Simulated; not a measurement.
Problem. The mean radii <r> (bohr) of the occupied orbitals of an atom or ion are listed with their occupations. Method: scalar-relativistic Kohn-Sham, SCAN, spin-polarised, spherical densities, finite nucleus; meta-GGA in the generalised Kohn-Sham scheme; Fermi nuclear charge, rms radius of each element as measured or else 0.836 A^(1/3) + 0.57 fm; computed with a radial shooting solver on a logarithmic mesh with Libxc functionals.

orbital  occ.      <r>
1s up       1  0.01301
1s down     1  0.01301
2s up       1  0.05403
2s down     1  0.05402
2p up       3  0.05059
2p down     3  0.05059
3s up       1   0.1319
3s down     1   0.1320
3p up       2   0.1337

Name the element and its charge. Open shells, if any, are filled with parallel spins first.

Solution. Z = 95, americium, charge +81: Am81+ in [Ne] 3s2 3p2. The 1s radius gives Z: for a bare nucleus <r> = (2 gamma + 1)/(2Z) with gamma = sqrt(1 - (Z/c)^2), 0.01285 bohr for Z = 95, and screening makes it slightly larger (0.01301 here). The occupations add up to 14, and the charge is Z minus that.

Time and hardware: the calculation behind this needed 0.12 s on one thread (processor not recorded).
